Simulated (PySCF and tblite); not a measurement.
The numbers below are computed, except where a source is named.
**Barrier and rate of a rotation**

System: C₆H₁₁NS, numbered as in [CH3:1][NH:2]/[C:3]([CH3:4])=[CH:5]/[C:6]([CH3:7])=[S:8].

Motion: rotation about the C3–C5 bond (torsion N2–C3–C5–C6 from -180° to -17°, rising). Geometries: GFN2-xTB; energies: revPBE/pcSseg-1 + D3(BJ); zero-point and thermal terms from GFN2-xTB harmonic modes (soft modes blended into free rotors). Rate constants are transition-state-theory values, counting equivalent paths, without tunnelling. Run with tblite and PySCF.

```json
{"point": "start", "symmetry": "Cs", "E(GFN2) kcal/mol": "0.0", "E(DFT) kcal/mol": "0.0", "ZPE change kcal/mol": "0.00", "lowest mode cm⁻¹": "34", "dipole D": "7.35"}
{"point": "saddle", "symmetry": "C1", "E(GFN2) kcal/mol": "28.4", "E(DFT) kcal/mol": "29.5", "ZPE change kcal/mol": "-1.82", "lowest mode cm⁻¹": "550i", "dipole D": "10.60"}
{"point": "end", "symmetry": "C1", "E(GFN2) kcal/mol": "3.9", "E(DFT) kcal/mol": "3.8", "ZPE change kcal/mol": "0.29", "lowest mode cm⁻¹": "56", "dipole D": "6.76"}
```

```json
{"Electronic barrier": "29.5 kcal/mol", "Barrier with zero-point energy": "27.6 kcal/mol", "ΔH‡ (298 K)": "27.4 kcal/mol", "ΔS‡ (298 K, symmetry apart)": "-1.6 cal/(mol K)", "Paths": "2 equivalent paths", "End point": "a different minimum", "Mean lifetime of the start against this motion at 298 K": "270 days", "Launched as": "`OMP_NUM_THREADS=1 python ens_run.py task.json out`"}
```

```
T/K  ΔG‡ kcal/mol      k s⁻¹  ΔG kcal/mol  k back s⁻¹
150          27.8  2.2×10⁻²⁸          4.3   2.1×10⁻²²
200          27.8  3.4×10⁻¹⁸          4.4   1.1×10⁻¹³
250          27.9  4.5×10⁻¹²          4.5    1.9×10⁻⁸
298          27.9   4.2×10⁻⁸          4.6    4.6×10⁻⁵
350          28.0   4.9×10⁻⁵          4.6       0.019
400          28.1     0.0079          4.7         1.5
500          28.2         10          4.9         680
```

ΔG and ΔG‡ leave out symmetry numbers and mirror images; rates count paths: 2 out, 1 back.
